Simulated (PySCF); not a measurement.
Numbering as in the mapped SMILES `[CH3:1][C:2](=[O:3])[C@H:4]([CH3:5])[C:6]([NH2:7])=[O:8]`; H(Xn) means a hydrogen on atom n. Ha(N7) is cis to the C=O or C=S heteroatom; Hb(N7) is trans to the C=O or C=S heteroatom.

[PySCF: σ from GIAO-PBE0/pcSseg-1; geometry: GFN2-xTB; equivalent nuclei averaged; one conformer; no relativistic terms; isolated molecule]

References, each an isolated molecule treated in the same way: TMS for ¹³C.

Q: Do the ¹³C shifts follow the atomic charges (in e)? Tabulate both.

A: 
| atoms | hybridisation | δ (ppm) | σ para (ppm) | Hirshfeld | IAO | Mulliken | ESP-fitted |
| --- | --- | --- | --- | --- | --- | --- | --- |
| C2 | sp2 | 217.8 | -283 | +0.18 | +0.40 | +0.19 | +0.60 |
| C6 | sp2 | 169.8 | -232 | +0.18 | +0.44 | +0.44 | +0.71 |
| C4 | sp3 | 58.7 | -127 | -0.04 | -0.22 | -0.44 | +0.01 |
| C1 | sp3 | 29.1 | -95 | -0.12 | -0.48 | -0.25 | -0.56 |
| C5 | sp3 | 13.7 | -74 | -0.12 | -0.42 | -0.17 | -0.50 |

Correlation coefficients of δ with charge over these carbons: Hirshfeld +0.98, IAO +0.97, Mulliken +0.80, ESP-fitted +0.94; with the paramagnetic shielding -1.00. With so few points, grouped by hybridisation, these coefficients are fragile. Charge is one influence among several: hybridisation and low-lying excitations act through the paramagnetic term.

Shifts are as computed. Against solution values, carbons near 30 ppm lie about +3 ppm off and those near 130 ppm about +5 ppm. Of 1211 compounds with measured shifts, 218 miss one by over three times the rms of a fit or turn the order of signals round; such compounds aren't used in these exercises. Hydrogen bonding in solution deshields acid and N–H amide carbonyl carbons by as much as 10 ppm beyond these values.

The PBE0/pcSseg-1 NMR shielding run behind this (17 atoms in its input) needed 47 s of wall time on one thread (processor not recorded).
